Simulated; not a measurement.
Reactions of C6H13Br, SMILES `CCCCCCBr`.

Computed with an electronic-structure code on PBE0-D4/def2-TZVP structures; ΔE is electronic, products minus reactants. CCSD(T)/CBS is the MP2 limit (def2-TZVPP, def2-QZVPP) plus CCSD(T) − MP2 in def2-TZVPP, frozen cores. This one scheme is used for every species. For As, Br, Se outer-core shells are correlated without core-valence functions, which leaves a few kJ/mol of doubt a bond. Scalar relativity is left out up to krypton. One conformer a species, not always the lowest.

**Question.** Order these by ΔE at CCSD(T)/CBS, lowest first. (An estimate is asked.)
A. `CCCCCCBr` + `CCS` → `CCCSCC` + `CCCBr`
B. `CCCCCCBr` + NH₃ → `CCCCCCN` + HBr
C. `CCCCCCBr` + H₂ → `CCCCCBr` + CH₄
D. `CCCCCCBr` + `N=C=[Se]` → `CN=C=[Se]` + `CCCCCBr`
E. `CCCCCCBr` + H₂ → `CCCBr` + `CCC`
F. `CCCCCCBr` + `N[AsH2]` → `CC[AsH]N` + `CCCCBr`

**Answer.** C (-0.69 eV), E (-0.58 eV), F (-0.20 eV), A (+0.03 eV), D (+0.14 eV), B (+0.36 eV).

Largest T1 diagnostic: 0.016, for `N=C=[Se]`.

Wall-clock times of runs on species here: PBE0-D4/def2-TZVP vibrational analysis (11 runs), 0.15 s to 2.8 min each. They ran on 2 to 4 threads of various AMD EPYC, Arm Neoverse and Intel Xeon processors (where recorded), plus one NVIDIA H100 GPU for one of the runs. Some shared hosts and GPUs; development build.
